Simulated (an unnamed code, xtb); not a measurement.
Two isomers of C3H8SSi2

Structure a: `C[SiH2]C#C[SiH2]S`, a singlet. Structure b: `CC#C[SiH2]S[SiH3]`, a singlet. Both are isolated molecules in the gas phase, relaxed with PBE0-D3(BJ)/def2-SVP; the shapes shown needn't be the lowest conformers.

a (Å):

```yaml
atoms:
  - { symbol: C, position_ang: [1.7056, 0.3354, 2.2000] }
  - { symbol: C, position_ang: [-0.0826, 0.1726, -0.2574] }
  - { symbol: C, position_ang: [-0.0660, 0.1098, -1.4810] }
  - { symbol: S, position_ang: [1.2908, 1.5314, -4.1205] }
  - { symbol: Si, position_ang: [-0.0616, 0.2644, 1.5831] }
  - { symbol: Si, position_ang: [-0.0400, 0.0552, -3.3118] }
  - { symbol: H, position_ang: [2.2214, 1.2188, 1.7950] }
  - { symbol: H, position_ang: [1.7279, 0.3926, 3.2991] }
  - { symbol: H, position_ang: [2.2605, -0.5617, 1.8870] }
  - { symbol: H, position_ang: [-0.7696, -0.9397, 2.1118] }
  - { symbol: H, position_ang: [-0.8234, 1.4827, 1.9911] }
  - { symbol: H, position_ang: [-1.4333, 0.2445, -3.8059] }
  - { symbol: H, position_ang: [0.5047, -1.2485, -3.7786] }
  - { symbol: H, position_ang: [0.6099, 2.5790, -3.6056] }
```

b (Å):

```yaml
atoms:
  - { symbol: C, position_ang: [0.6923, 0.6267, -1.8090] }
  - { symbol: C, position_ang: [0.1796, -0.2568, -0.7806] }
  - { symbol: C, position_ang: [-0.2485, -1.0002, 0.0865] }
  - { symbol: S, position_ang: [-0.6884, -1.0029, 3.3220] }
  - { symbol: Si, position_ang: [-0.9123, -2.0236, 1.4397] }
  - { symbol: Si, position_ang: [-1.3890, 0.9373, 2.7062] }
  - { symbol: H, position_ang: [0.0821, 0.5650, -2.7235] }
  - { symbol: H, position_ang: [1.7291, 0.3650, -2.0714] }
  - { symbol: H, position_ang: [0.6834, 1.6724, -1.4639] }
  - { symbol: H, position_ang: [-0.1591, -3.3009, 1.5714] }
  - { symbol: H, position_ang: [-2.3520, -2.3054, 1.1697] }
  - { symbol: H, position_ang: [-0.3416, 1.6992, 1.9666] }
  - { symbol: H, position_ang: [-2.6023, 0.8067, 1.8448] }
  - { symbol: H, position_ang: [-1.7343, 1.6622, 3.9625] }
```

Question: Which of the two would you expect CCSD(T)/def2-SVP + ΔMP2/def2-TZVPP electronic energies to favour?

Answer: Structure b; the calculation gives E(b) − E(a) = −2.2 kcal/mol.

The same difference at several levels:

```json
{"level": "GFN2-xTB", "geometry": "GFN2-xTB", "E(b) − E(a) (kcal/mol)": "−26.7", "departure from the last row (kcal/mol)": "−24.6", "job, with rough time for the two": "optimisation"}
{"level": "HF/STO-3G", "geometry": "GFN2-xTB", "E(b) − E(a) (kcal/mol)": "+3.1", "departure from the last row (kcal/mol)": "+5.3", "job, with rough time for the two": "single point, 0.34 s"}
{"level": "r2SCAN-D4/def2-SVP", "geometry": "GFN2-xTB", "E(b) − E(a) (kcal/mol)": "−4.0", "departure from the last row (kcal/mol)": "−1.9", "job, with rough time for the two": "single point, 3.5 s"}
{"level": "PBE0-D3(BJ)/def2-SVP", "geometry": "PBE0-D3(BJ)/def2-SVP", "E(b) − E(a) (kcal/mol)": "−6.1", "departure from the last row (kcal/mol)": "−3.9", "job, with rough time for the two": "optimisation, 68 s"}
{"level": "HF/def2-SVP", "geometry": "PBE0-D3(BJ)/def2-SVP", "E(b) − E(a) (kcal/mol)": "−3.2", "departure from the last row (kcal/mol)": "−1.1", "job, with rough time for the two": "part of the CCSD(T) run"}
{"level": "MP2/def2-SVP", "geometry": "PBE0-D3(BJ)/def2-SVP", "E(b) − E(a) (kcal/mol)": "−4.0", "departure from the last row (kcal/mol)": "−1.8", "job, with rough time for the two": "part of the CCSD(T) run"}
{"level": "CCSD(T)/def2-SVP", "geometry": "PBE0-D3(BJ)/def2-SVP", "E(b) − E(a) (kcal/mol)": "−3.6", "departure from the last row (kcal/mol)": "−1.5", "job, with rough time for the two": "single point"}
{"level": "CCSD(T)/def2-SVP + ΔMP2/def2-TZVPP", "geometry": "PBE0-D3(BJ)/def2-SVP", "E(b) − E(a) (kcal/mol)": "−2.2", "departure from the last row (kcal/mol)": "", "job, with rough time for the two": "single point, 41 s"}
```

As drawn, b has 1 C–C, 1 S–Si, 1 Si–H in place of 2 C–Si, 1 S–H.

HF/STO-3G puts the two in the other order. The largest departure from CCSD(T)/def2-SVP + ΔMP2/def2-TZVPP is that of GFN2-xTB, 24.6 kcal/mol. A small imaginary or near-zero mode remains, so no thermal terms are given. The last row adds to CCSD(T) the change of the MP2 difference between the two basis sets, here +1.5 kcal/mol.

The correlated steps freeze 18 core orbitals. Programs: unnamed code, xtb 6.7.1; the last row on 4 threads of Arm Neoverse V1 on a shared host.

Wall time of the runs with 14 atoms in the input: unnamed code (10 runs), 0.16 to 54 s each. They ran on 4 threads of Arm Neoverse V1. The times give a sense of scale. The machines were shared, so the times are rough. The unnamed code was a development build.
